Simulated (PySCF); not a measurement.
A search over the determinants of AtF

Unrestricted PBE0; basis At cc-pVTZ-PP with ECP60, F cc-pVTZ; scalar-relativistic core potentials; PySCF 2.14. Outer shells of the fragments: At 5d10 6s2 6p5; F 2s2 2p5.

Followed along the bond (rough minima from three points):

```json
{"2Ms+1": "1", "unpaired": "none", "⟨S²⟩ at the start": "0.00", "R at minimum (Å)": "2.02", "Te (eV)": "0.00"}
{"2Ms+1": "3", "unpaired": "σ ↑, π ↑", "⟨S²⟩ at the start": "2.00", "R at minimum (Å)": "none in the scan", "Te (eV)": "≤ 1.42"}
```

Solutions found at the starting distance of 2.040 Å, counted from the lowest of them; the search is not exhaustive and high or unbound solutions are not listed, so other states can lie among these:

```tsv
2Ms+1	unpaired	term	E (eV)	⟨S²⟩	⟨Lz²⟩	μ (D)
1	none	¹Σ⁺	0.00	0.00	0.00	-2.59
3	σ ↑, π ↑	³Π	1.65	2.00	1.01	-2.41
1	σ ↑, π ↓	mixed	1.95	1.01	1.01	-2.32
3	π ↑↑	³Σ⁻	4.41	2.01	0.00	-2.08
1	π ↑↓	mixed	4.71	1.01	2.02	-2.01
1	none	mixed	5.62	0.00	2.01	-1.82
3	σ ↑↑	³Σ⁺	5.85	2.00	0.00	1.29
3	π ↑↑	mixed	7.21	2.00	2.01	2.15
```

A term symbol is given only where ⟨S²⟩ and ⟨Lz²⟩ are close to those of a pure state; real π, δ and φ orbitals otherwise mix terms. A positive dipole means At(−)F(+).

These are scalar-relativistic numbers at best; spin–orbit coupling would shift them, the dissociation energy most. Counting both spins, an empty level lies below a filled one in some of these solutions, because spin and occupation are held.

Timing: the PySCF run behind this (2 atoms in its input) took 5.4 s of wall time on 4 threads of Intel Xeon Platinum 8375C (Ice Lake). The host was shared, so the time is rough.
